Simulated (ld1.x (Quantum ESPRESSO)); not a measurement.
# An all-electron radial function and its pseudo partner (Cm (Z = 96))

Columns: radius, all-electron u(r) and pseudo u(r) of the 5f shell (level -9.88 eV) of curium in the configuration [Xe] 4f14 5d10 5f7 6s2 6p6 6d1 7s1.5 7p0; PBEsol, scalar-relativistic, RRKJ scheme, ld1.x (Quantum ESPRESSO) 7.5.

| r (bohr) | all-electron | pseudo |
| --- | --- | --- |
| 0.173 | 0.4535 | -0.0150 |
| 0.345 | 0.2116 | -0.1747 |
| 0.518 | -0.4299 | -0.5372 |
| 0.690 | -0.8287 | -0.8684 |
| 0.862 | -0.9652 | -0.9818 |
| 1.035 | -0.9492 | -0.9493 |
| 1.208 | -0.8653 | -0.8653 |
| 1.380 | -0.7602 | -0.7602 |
| 1.553 | -0.6543 | -0.6543 |
| 1.725 | -0.5577 | -0.5577 |
| 1.898 | -0.4724 | -0.4724 |
| 2.070 | -0.3996 | -0.3996 |
| 2.242 | -0.3378 | -0.3378 |
| 2.415 | -0.2856 | -0.2856 |
| 2.588 | -0.2417 | -0.2417 |
| 2.760 | -0.2052 | -0.2052 |
| 2.932 | -0.1746 | -0.1746 |
| 3.105 | -0.1487 | -0.1487 |
| 3.278 | -0.1269 | -0.1269 |
| 3.450 | -0.1086 | -0.1086 |
| 3.623 | -0.0930 | -0.0930 |
| 3.795 | -0.0798 | -0.0798 |
| 3.968 | -0.0685 | -0.0685 |
| 4.140 | -0.0589 | -0.0589 |
| 4.312 | -0.0507 | -0.0507 |
| 4.485 | -0.0436 | -0.0436 |

(1) How many radial nodes do the two functions have?

(2) At about which radius was the pseudo-wave matched?

(3) Is the pseudo-wave norm-conserving?

Answers

(1) The all-electron 5f function has n − l − 1 = 1; the pseudo-wave has 0, since the states of the same l below it are removed with the core.

(2) 1.05 bohr, where the columns begin to agree (steps of 0.17 bohr).

(3) Yes: the RRKJ scheme keeps the norm inside the radius equal to the all-electron one, which fixes the energy derivative of the logarithmic derivative at the level.

Timing: the calculation behind this needed 3.2 s on one thread (processor not recorded).
